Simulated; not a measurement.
Reactions of C3H11BSi, SMILES `B[SiH](C)CC`.

Isolated molecules relaxed with PBE0-D4/def2-TZVP; ΔE leaves out vibrations. CCSD(T)/CBS adds triple-zeta CCSD(T) − MP2 to the extrapolated MP2 energy (def2 sets, frozen cores). This one scheme is used for every species. For Ge outer-core shells are correlated without core-valence functions, which leaves a few kJ/mol of doubt a bond. Scalar relativity is left out up to krypton. Each species was taken in one conformer, which may not be the lowest.

| reaction | CCSD(T)/CBS(def2) (kJ/mol) |
| --- | --- |
| `B[SiH](C)CC` → `BC[SiH2]CC` | -50 |
| `B[SiH](C)CC` + CH₃OH → `B[SiH](C)CO` + ethane | 7 |
| `B[SiH](C)CC` + `C=CN[SiH3]` → `BN([SiH3])C=C` + `CC[SiH2]C` | -165 |
| `B[SiH](C)CC` + `[CH3][Al]([OH])[SH]` → `B[SiH](C)S` + `C[CH2][Al]([CH3])[OH]` | 62 |
| `B[SiH](C)CC` + `[OH][Al]([Cl])[Cl]` → `CC[O][Al]([Cl])[Cl]` + `B[SiH2]C` | ? |
| `B[SiH](C)CC` → BH₃ + `CC[Si]C` | 211 |
| `B[SiH](C)CC` + `O=[C](O)[GeH3]` → `BO[C](=O)[GeH3]` + `CC[SiH2]C` | -136 |
| `B[SiH](C)CC` → `B[Si](C)(C)C` | ? |

(1) Fill in the missing values. (Estimate.)

Largest T1 diagnostic: 0.015, for `BO[C](=O)[GeH3]`.

## Answers

(1) The calculation gave: `B[SiH](C)CC` + `[OH][Al]([Cl])[Cl]` → `CC[O][Al]([Cl])[Cl]` + `B[SiH2]C`: +75.1 kJ/mol; `B[SiH](C)CC` → `B[Si](C)(C)C`: -51.0 kJ/mol.

Wall-clock times of runs on species here: PBE0-D4/def2-TZVP vibrational analysis (17 runs), 3.5 s to 5.8 min each. They ran on 2 to 4 threads of various AMD EPYC, Arm Neoverse and Intel Xeon processors (where recorded), plus one NVIDIA H100 GPU for 2 of the runs. Some shared hosts and GPUs; development build.
